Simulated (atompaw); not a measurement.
# Cm: PAW (atompaw) pseudisation with LDA (PW92), scalar-relativistic reference atom.

* Element: curium
* Generator: atompaw 4.2.0.5
* Type: PAW
* Functional: LDA (PW92)
* Relativity: scalar-relativistic
* Frozen core: [Xe] 4f14 5d10 6s2
* Valence charge: 16
* Reference configuration: 5f7 6p6 6d1 7s1 7p1
* Partial waves: 7s (bound): rc 3.00 bohr; 7s channel at 1.18 Ry: rc 3.00 bohr; 6p (bound): rc 2.35 bohr; 7p (bound): rc 2.55 bohr; 6d (bound): rc 3.00 bohr; 6d channel at 2.95 Ry: rc 3.00 bohr; 5f (bound): rc 1.50 bohr; 5f channel at 0.7 Ry: rc 1.50 bohr
* Local potential: bessel scheme, radius 2.90 bohr
* Core correction: smooth core density matched at 2.15 bohr
* Augmentation charge: besselshape compensation charge, radius 2.95 bohr; PAW radius 3.00 bohr; waves and projectors: custom rrkj gramschmidtortho

All-electron outer shells of the reference configuration (LDA (PW92), scalar-relativistic, ld1.x):

| shell | level (eV) | outermost node (bohr) | outermost maximum (bohr) |
| --- | --- | --- | --- |
| 5d | -122.61 | 0.40 | 0.73 |
| 6s | -57.88 | 0.71 | 1.23 |
| 6p | -27.68 | 0.82 | 1.49 |
| 5f | -8.50 | 0.40 | 0.91 |
| 7s | -5.71 | 1.60 | 3.15 |
| 6d | -3.40 | 0.98 | 2.22 |
| 7p | -1.90 | 2.04 | 4.64 |

Results:

```json
{
  "Cutoffs needed": "80 Ry and 140 Ry (the cutoffs (Ry, on a coarse ladder) from which the occupation-weighted sum of valence levels, in a spherical-Bessel basis at the reference potential, stays within 10 and 1 mRy of its value at 400 Ry)",
  "Ghost test": "no extra level below or beside the all-electron valence levels (s, p, d, f tested) (spherical-Bessel basis up to 400 Ry, 20 bohr box)",
  "Lowest eigenvalue of the overlap operator": "0.11 (p channel)",
  "Overlap eigenvalues printed by atompaw (projector basis)": "0.165, 0.2, 1.08, 1.57, 3.18, 6.81, 9.55, 22.8",
  "Share of each valence orbital outside the PAW sphere": "7s 68 %, 6p 2 %, 7p 93 %, 6d 41 %, 5f 1 %"
}
```

Generation and tests took about 20 s on one core of a shared server CPU.
